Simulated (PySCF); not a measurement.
C2H6AlCl, charge +1, doublet, geometry from GFN2-xTB of the parent state (such geometries of metal compounds can be far from the true shape) (a state made from the parent by changing its charge; the spin is typed, not shown lowest).

Here is a job for PySCF.
```python
from pyscf import gto, scf, dft

mol = gto.Mole()
mol.atom = '''
    Al    0.19336810   -0.22362314    0.20469739
    C     2.04881583   -0.63261564   -0.39867224
    H     2.55571720   -1.37044326    0.22610362
    H     2.67493413    0.26590339   -0.40733043
    H     2.05971573   -1.01409035   -1.42528396
    C    -0.68671713   -0.95115699    1.83877495
    H    -1.53792036   -1.59181966    1.58505454
    H    -1.09258753   -0.14857686    2.46389001
    H    -0.01687042   -1.54313835    2.46532995
    Cl   -0.90172744    1.04775891   -0.95349682
'''
mol.basis = 'cc-pvdz'
mol.charge = 1
mol.spin = 1
mol.verbose = 5
mol.build()

mf = dft.ROKS(mol)
mf.xc = 'camb3lyp'
mf = mf.density_fit(auxbasis='def2-universal-jkfit')
mf.kernel()
mf.analyze()
```

Question: What does this run give for the nuclear repulsion energy, number of basis functions, total energy?

Answer: 
The nuclear repulsion energy comes out as 190.2672 Eh and the number of basis functions is 94. The total energy is -782.1295 Eh.

These values belong to the state on which the SCF converged, which isn't shown to be the lowest.

Question: Roughly what does it cost on one core?

Answer: roughly 16 core-seconds.
